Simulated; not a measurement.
Reaction (substitution at a C–C bond): `BCCO` + `[SH][GeH3]` → `OC[S][GeH3]` + `BC`

Computed with an electronic-structure code on PBE0-D4/def2-TZVP structures; ΔE is electronic, products minus reactants. CCSD(T)/CBS adds triple-zeta CCSD(T) − MP2 to the extrapolated MP2 energy (def2 sets, frozen cores). This one scheme is used for every species. DFT in def2-TZVPP. B3LYP here is the variant with VWN-RPA as its local correlation; programs differ in this. For Ge outer-core shells are correlated without core-valence functions, which leaves a few kJ/mol of doubt a bond. Scalar relativity is left out up to krypton. Each species was taken in one conformer, which may not be the lowest.

(1) Is it downhill or uphill in electronic energy at CCSD(T)/CBS, and by how much? (Best estimate.)

(2) What do these levels give: r2SCAN-D4, PBE0-D4, B3LYP-D4, ωB97X-V, B2PLYP, r2SCAN, PBE0, SCS-MP2/def2-TZVPP, CCSD/def2-TZVPP, CCSD(T)/def2-TZVPP, SCS-MP2/def2-QZVPP, CCSD/CBS(def2)? (Best estimate.)

Largest T1 diagnostic among the species: 0.012.

Results:

(1) The calculation gave: Uphill: ΔE = +0.05 eV.

(2) The calculation gave: r2SCAN-D4 0.01, PBE0-D4 0.03, B3LYP-D4 0.02, ωB97X-V 0.07, B2PLYP 0.06, r2SCAN 0.01, PBE0 0.05, SCS-MP2/def2-TZVPP 0.08, CCSD/def2-TZVPP 0.12, CCSD(T)/def2-TZVPP 0.08, SCS-MP2/def2-QZVPP 0.06, CCSD/CBS(def2) 0.08 eV.

From PBE to PBE0 (25 % exact exchange), in def2-TZVPP and without D4, ΔE moves by +0.05 eV. The D4 term adds −0.04 eV with B3LYP and −0.02 eV with PBE0; it sums over pairs of atoms, weighted by their polarisabilities, and B3LYP, whose exchange is more repulsive, gets the larger term. In def2-TZVPP, CCSD(T) changes the Hartree–Fock value by −0.09 eV (the triples alone add −0.03 eV) and MP2 changes it by −0.12 eV.

Wall-clock times of runs on species here (6 to 11 atoms): PBE0-D4/def2-TZVPP single point (4 runs), 1.3 to 3.2 s each; B3LYP-D4/def2-TZVPP single point (4 runs), 2.2 to 4.9 s each; wB97X-V/def2-TZVPP single point (4 runs), 3.7 to 8 s each; MP2/def2-QZVPP single point (3 runs), 7.5 to 24 s each; PBE0-D4/def2-TZVP relaxation (4 runs), 8.5 to 59 s each; CCSD(T)/def2-TZVPP single point (4 runs), 7 s to 2.7 min each. They ran on 2 to 4 threads of Arm Neoverse V1 or Intel Xeon 6975P-C (where recorded). Some hosts were shared, and the program was a development build.
